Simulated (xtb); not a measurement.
C₄H₁₂Al₂Br₂, singlet, at a GFN2-xTB geometry (such geometries of metal compounds can be far from the true shape); GFN1-xTB in xtb 6.7.1.

xtb was given this input:
```
$ xtb mol.xyz --gfn 1 --json

# file mol.xyz
20

Al     1.73822706    -0.03119303    -0.00916176
Al    -1.73928670     0.03125345     0.01582150
Br     0.03181341     1.79302517    -0.00486025
C      2.37860907    -0.04005405     1.86693358
H      2.96615857    -0.93392873     2.10602438
H      1.56381633    -0.00661354     2.60489542
H      3.02531092     0.81564970     2.09249500
C      2.37205099    -0.04734998    -1.88715882
H      2.95717770    -0.94354009    -2.12376564
H      3.01913114     0.80609106    -2.11968892
H      1.55429327    -0.01658437    -2.62191735
Br    -0.03215071    -1.79288921    -0.00504501
C     -2.35049493     0.03627988     1.90171387
H     -2.97321386    -0.83321561     2.14193720
H     -2.95442259     0.91741663     2.14677578
H     -1.52283882     0.02519247     2.62598453
C     -2.39800678     0.05055823    -1.85363525
H     -3.06046172    -0.79360274    -2.07622148
H     -1.58981362     0.00602273    -2.59827157
H     -2.97250685     0.95496401    -2.08526019
```

What the program printed (banner, timings and long lists left out):

```
   ID    Z sym.   atoms
    1   13 Al     1, 2
    2   35 Br     3, 12
    3    6 C      4, 8, 13, 17
    4    1 H      5-7, 9-11, 14-16, 18-20

           -------------------------------------------------
          |                Calculation Setup                |
           -------------------------------------------------

           -------------------------------------------------
          |                 G F N 1 - x T B                 |
           -------------------------------------------------

          ...................................................
          :                      SETUP                      :
          :.................................................:
          :  # basis functions                  80          :
          :  # atomic orbitals                  76          :
          :  # shells                           44          :
          :  # electrons                        48          :
          :  # halogen bonds                     0          :
          :  max. iterations                   250          :
          :  Hamiltonian                  GFN1-xTB          :
          :  restarted?                      false          :
          :  GBSA solvation                  false          :
          :  PC potential                    false          :
          :  electronic temp.          300.0000000     K    :
          :  accuracy                    1.0000000          :
          :  -> integral cutoff          0.2500000E+02      :
          :  -> integral neglect         0.1000000E-07      :
          :  -> SCF convergence          0.1000000E-05 Eh   :
          :  -> wf. convergence          0.2000000E-04 e    :
          :  Broyden damping             0.4000000          :
          :  net charge                          0          :
          :  unpaired electrons                  0          :
          ...................................................

 iter      E             dE          RMSdq      gap      omega  full diag
   1    -25.4561495 -0.254561E+02  0.745E+00    3.72       0.0  T
   2    -25.5928570 -0.136708E+00  0.434E+00    4.61       1.0  T
   3    -25.5854795  0.737754E-02  0.197E+00    4.70       1.0  T
   4    -25.6231573 -0.376778E-01  0.184E-01    4.89       1.0  T
   5    -25.6232888 -0.131547E-03  0.303E-02    4.88       1.0  T
   6    -25.6233037 -0.149165E-04  0.804E-03    4.88       2.8  T
   7    -25.6233047 -0.987898E-06  0.183E-03    4.89      12.2  T
   8    -25.6233047 -0.367346E-08  0.278E-04    4.89      80.4  T
   9    -25.6233047 -0.198665E-08  0.667E-05    4.89     335.2  T
  10    -25.6233047 -0.116547E-09  0.461E-06    4.89    4850.2  T

   *** convergence criteria satisfied after 10 iterations ***

         :::::::::::::::::::::::::::::::::::::::::::::::::::::
         ::                     SUMMARY                     ::
         :::::::::::::::::::::::::::::::::::::::::::::::::::::
         :: total energy             -25.405979994020 Eh    ::
         :: gradient norm              0.020042689910 Eh/a0 ::
         :: HOMO-LUMO gap              4.885624966387 eV    ::
         ::.................................................::
         :: SCC energy               -25.623304715808 Eh    ::
         :: -> electrostatic           0.006410033872 Eh    ::
         :: repulsion energy           0.227891198313 Eh    ::
         :: dispersion energy         -0.010566476524 Eh    ::
         :: halogen bond corr.         0.000000000000 Eh    ::
         :: add. restraining           0.000000000000 Eh    ::
         :: total charge              -0.000000000000 e     ::
         :::::::::::::::::::::::::::::::::::::::::::::::::::::

           -------------------------------------------------
          |                Property Printout                |
           -------------------------------------------------

    * Orbital Energies and Occupations

         #    Occupation            Energy/Eh            Energy/eV
      -------------------------------------------------------------
         1        2.0000           -0.7151069             -19.4590
       ...           ...                  ...                  ...
        12        2.0000           -0.5066035             -13.7854
        13        2.0000           -0.5046172             -13.7313
        14        2.0000           -0.5042244             -13.7206
        15        2.0000           -0.5034821             -13.7004
        16        2.0000           -0.5003088             -13.6141
        17        2.0000           -0.4617228             -12.5641
        18        2.0000           -0.4539917             -12.3537
        19        2.0000           -0.4461469             -12.1403
        20        2.0000           -0.4429044             -12.0520
        21        2.0000           -0.4328910             -11.7796
        22        2.0000           -0.4309232             -11.7260
        23        2.0000           -0.4157512             -11.3132
        24        2.0000           -0.4061575             -11.0521 (HOMO)
        25                         -0.2266141              -6.1665 (LUMO)
        26                         -0.2233616              -6.0780
        27                         -0.1316816              -3.5832
        28                         -0.1296599              -3.5282
        29                         -0.1276674              -3.4740
        30                         -0.1261298              -3.4322
        31                         -0.1258967              -3.4258
        32                         -0.1125303              -3.0621
        33                         -0.1086809              -2.9574
        34                         -0.1080478              -2.9401
        35                         -0.1075387              -2.9263
       ...                                ...                  ...
        76                          1.5048812              40.9499
      -------------------------------------------------------------
                  HL-Gap            0.1795434 Eh            4.8856 eV
             Fermi-level           -0.3163858 Eh           -8.6093 eV

  Mulliken/CM5 charges         n(s)   n(p)   n(d)
     1Al    0.23711  0.07832   1.259  1.049  0.455
     2Al    0.23721  0.07853   1.259  1.049  0.455
     3Br   -0.09758 -0.03167   1.875  5.249 -0.026
     4C    -0.20563 -0.31841   1.029  3.177  0.000
     5H     0.04425  0.09737   0.956  0.000  0.000
     6H     0.04717  0.10011   0.953  0.000  0.000
     7H     0.04417  0.09730   0.956  0.000  0.000
     8C    -0.20546 -0.31823   1.029  3.177  0.000
     9H     0.04431  0.09744   0.956  0.000  0.000
    10H     0.04419  0.09732   0.956  0.000  0.000
    11H     0.04720  0.10015   0.953  0.000  0.000
    12Br   -0.09757 -0.03166   1.875  5.249 -0.026
    13C    -0.20550 -0.31829   1.029  3.177  0.000
    14H     0.04425  0.09738   0.956  0.000  0.000
    15H     0.04421  0.09731   0.956  0.000  0.000
    16H     0.04721  0.10016   0.953  0.000  0.000
    17C    -0.20534 -0.31811   1.029  3.177  0.000
    18H     0.04418  0.09729   0.956  0.000  0.000
    19H     0.04724  0.10019   0.953  0.000  0.000
    20H     0.04437  0.09750   0.956  0.000  0.000

Wiberg/Mayer (AO) data.
largest (>0.10) Wiberg bond orders for each atom

 ---------------------------------------------------------------------------
     #   Z sym  total        # sym  WBO       # sym  WBO       # sym  WBO
 ---------------------------------------------------------------------------
     1  13 Al   3.487 --     8 C    0.903     4 C    0.902    12 Br   0.659
                             3 Br   0.659
     2  13 Al   3.486 --    17 C    0.902    13 C    0.902     3 Br   0.658
                            12 Br   0.658
     3  35 Br   1.458 --     1 Al   0.659     2 Al   0.658
     4   6 C    3.936 --     7 H    0.941     5 H    0.941     6 H    0.939
                             1 Al   0.902     8 C    0.146
     5   1 H    0.998 --     4 C    0.941
     6   1 H    0.998 --     4 C    0.939
     7   1 H    0.998 --     4 C    0.941
     8   6 C    3.937 --    10 H    0.941     9 H    0.941    11 H    0.939
                             1 Al   0.903     4 C    0.146
     9   1 H    0.998 --     8 C    0.941
    10   1 H    0.998 --     8 C    0.941
    11   1 H    0.998 --     8 C    0.939
    12  35 Br   1.458 --     1 Al   0.659     2 Al   0.658
    13   6 C    3.937 --    15 H    0.941    14 H    0.941    16 H    0.939
                             2 Al   0.902    17 C    0.147
    14   1 H    0.998 --    13 C    0.941
    15   1 H    0.998 --    13 C    0.941
    16   1 H    0.998 --    13 C    0.939
    17   6 C    3.937 --    18 H    0.941    20 H    0.941    19 H    0.939
                             2 Al   0.902    13 C    0.147
    18   1 H    0.998 --    17 C    0.941
    19   1 H    0.998 --    17 C    0.939
    20   1 H    0.998 --    17 C    0.941
 ---------------------------------------------------------------------------

Topologies differ in total number of bonds
Writing topology from bond orders to xtbtopo.mol

 dipole moment from electron density (au)
     X       Y       Z
  -0.0024   0.0002   0.0078  total (Debye):    0.021

           -------------------------------------------------
          | TOTAL ENERGY              -25.405979994020 Eh   |
          | GRADIENT NORM               0.020042689910 Eh/α |
          | HOMO-LUMO GAP               4.885624966387 eV   |
           -------------------------------------------------

normal termination of xtb
```
